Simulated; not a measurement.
All-electron atom: No35+ in [Kr] 4d10 4f14 5s2 5p5 (the NIST ground configuration).

Method: non-relativistic Kohn-Sham, LB94 model potential, spin-polarised, spherical densities, point nucleus; open shells are filled with parallel spins first (spin-orbit coupling, left out, can overturn this in heavy ions); relativity is left out, which matters for an element this heavy; computed with a radial shooting solver on a logarithmic mesh with Libxc functionals.

Energy parts (eV):
| part | energy |
|---|---|
| kinetic | 877961.54 |
| electron-nucleus | -2004365.39 |
| Hartree | 262224.98 |
(The LB94 potential has no energy functional, so no total or exchange-correlation energy is given.)

Orbitals (lengths in bohr, moments of r in powers of bohr; r(max) is where P^2 peaks):
| orbital | occ. | eigenvalue (eV) | r(max) |
|---|---|---|---|
| 1s up | 1 | -125862.1 | 0.009840 |
| 1s down | 1 | -125862.1 | 0.009840 |
| 2s up | 1 | -23239.67 | 0.05305 |
| 2s down | 1 | -23239.47 | 0.05305 |
| 2p up | 3 | -22607.91 | 0.04100 |
| 2p down | 3 | -22607.55 | 0.04100 |
| 3s up | 1 | -6878.564 | 0.1423 |
| 3s down | 1 | -6878.328 | 0.1423 |
| 3p up | 3 | -6560.772 | 0.1330 |
| 3p down | 3 | -6560.501 | 0.1330 |
| 3d up | 5 | -5966.243 | 0.1031 |
| 3d down | 5 | -5966.025 | 0.1031 |
| 4s up | 1 | -2604.557 | 0.3051 |
| 4s down | 1 | -2604.465 | 0.3052 |
| 4p up | 3 | -2451.306 | 0.3007 |
| 4p down | 3 | -2451.215 | 0.3007 |
| 4d up | 5 | -2164.596 | 0.2863 |
| 4d down | 5 | -2164.530 | 0.2863 |
| 4f up | 7 | -1765.539 | 0.2358 |
| 4f down | 7 | -1765.448 | 0.2357 |
| 5s up | 1 | -1309.820 | 0.5822 |
| 5s down | 1 | -1309.136 | 0.5817 |
| 5p up | 3 | -1240.497 | 0.5891 |
| 5p down | 2 | -1239.761 | 0.5885 |

The highest occupied level is 5p down at -1239.8 eV. The density falls to 0.001 e/bohr^3 at r = 1.34 bohr. Summed over all electrons, <r^2> = 6.347 bohr^2, which gives a Langevin (diamagnetic) susceptibility term of -5.03 x 10^-6 cm^3/mol. The spin density at the nucleus is -1.740 e/bohr^3 (1s -1.024, 2s 0.963, 3s 0.661, 4s 1.719, 5s -4.059).

Time and hardware: the run behind this took 0.19 s (wall time) on one thread (processor not recorded).
